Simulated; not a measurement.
Steps of a relaxation of C2H6GeS, SMILES `C[CH2][Ge][SH]` with RKS PBE0-D4/def2-TZVP.

```sh
$ dft run in.yaml --threads 4 --pin off --events-out ev --progress --plain --max-ram 10444MiB
```

```yaml
crystal:
  periodic: [false, false, false]
  atoms:
    - {symbol: C, position_ang: [-0.844526, 0.484765, -0.180465]}
    - {symbol: C, position_ang: [-0.333394, -0.741074, 0.564701]}
    - {symbol: Ge, position_ang: [1.630082, -1.273177, 0.606982]}
    - {symbol: S, position_ang: [2.561505, 0.333722, -0.677411]}
    - {symbol: H, position_ang: [-1.946447, 0.598693, -0.091234]}
    - {symbol: H, position_ang: [-0.392718, 1.422505, 0.207995]}
    - {symbol: H, position_ang: [-0.616265, 0.432653, -1.266623]}
    - {symbol: H, position_ang: [-0.601201, -0.699177, 1.647155]}
    - {symbol: H, position_ang: [-0.827367, -1.672772, 0.198682]}
    - {symbol: H, position_ang: [1.453331, 1.062661, -1.006881]}
basis:
  gaussian: {orbitals: def2-TZVP}
hamiltonian: {xc: pbe0, dispersion: d4}
relax: {f_tol: 0.005, max_steps: 150}
```

Positions (Å) and forces (eV/Å) along the path, 5 of 5 steps:

```xyz
10
step=1 energy=-69513.5848 eV
C    -0.845    0.485   -0.180   -0.103    0.277   -0.169
C    -0.333   -0.741    0.565   -0.107   -0.301    0.206
Ge    1.630   -1.273    0.607   -0.202    0.409   -0.244
S     2.562    0.334   -0.677   -0.554    0.013    0.078
H    -1.946    0.599   -0.091    0.539   -0.086   -0.021
H    -0.393    1.423    0.208   -0.214   -0.482   -0.173
H    -0.616    0.433   -1.267   -0.113   -0.002    0.541
H    -0.601   -0.699    1.647    0.111    0.012   -0.515
H    -0.827   -1.673    0.199    0.208    0.458    0.151
H     1.453    1.063   -1.007    0.434   -0.298    0.146
10
step=2 energy=-69513.6228 eV
C    -0.845    0.481   -0.182   -0.055    0.112   -0.075
C    -0.331   -0.737    0.558   -0.020   -0.075    0.055
Ge    1.618   -1.250    0.592   -0.041   -0.007    0.000
S     2.563    0.329   -0.673   -0.280    0.063    0.013
H    -1.934    0.591   -0.079    0.159   -0.018   -0.009
H    -0.393    1.407    0.198   -0.069   -0.133   -0.054
H    -0.631    0.423   -1.258   -0.032    0.005    0.160
H    -0.595   -0.689    1.629    0.050   -0.003   -0.150
H    -0.827   -1.656    0.198    0.093    0.133    0.047
H     1.460    1.050   -0.981    0.195   -0.076    0.014
10
step=3 energy=-69513.6242 eV
C    -0.842    0.480   -0.181    0.024   -0.014    0.004
C    -0.327   -0.736    0.557    0.006   -0.026    0.019
Ge    1.606   -1.264    0.604   -0.036    0.079   -0.049
S     2.529    0.319   -0.657    0.139    0.032   -0.046
H    -1.925    0.586   -0.076   -0.064   -0.004    0.014
H    -0.395    1.401    0.197    0.031    0.053    0.017
H    -0.631    0.423   -1.250    0.017   -0.002   -0.059
H    -0.590   -0.689    1.621   -0.035   -0.003    0.063
H    -0.817   -1.649    0.197   -0.048   -0.056   -0.011
H     1.474    1.077   -1.009   -0.034   -0.058    0.049
10
step=4 energy=-69513.6277 eV
C    -0.844    0.481   -0.182   -0.007    0.013   -0.010
C    -0.329   -0.736    0.557    0.008   -0.008    0.006
Ge    1.611   -1.254    0.596   -0.006   -0.009    0.003
S     2.547    0.325   -0.665   -0.031    0.028   -0.012
H    -1.928    0.588   -0.077   -0.001   -0.002    0.003
H    -0.395    1.404    0.196    0.001    0.002   -0.001
H    -0.632    0.423   -1.253    0.001   -0.001   -0.001
H    -0.592   -0.688    1.623    0.000   -0.001    0.001
H    -0.820   -1.651    0.197    0.000   -0.003    0.001
H     1.465    1.057   -0.991    0.035   -0.020    0.008
10
step=5 energy=-69513.6277 eV
C    -0.845    0.480   -0.183   -0.003   -0.001    0.002
C    -0.329   -0.736    0.557    0.003    0.001   -0.003
Ge    1.609   -1.258    0.591    0.000   -0.002    0.001
S     2.548    0.327   -0.662   -0.002    0.003   -0.001
H    -1.928    0.588   -0.075   -0.002    0.001   -0.001
H    -0.393    1.403    0.192    0.001    0.000    0.000
H    -0.635    0.420   -1.255    0.000   -0.001    0.000
H    -0.589   -0.686    1.624    0.000    0.001   -0.001
H    -0.823   -1.651    0.201    0.000    0.001    0.001
H     1.468    1.062   -0.986    0.003   -0.002    0.002
```

Hardware: 4 threads of an Intel Xeon 6975P-C on a shared host. Wall time 10 s, peak host memory 0.51 GiB.
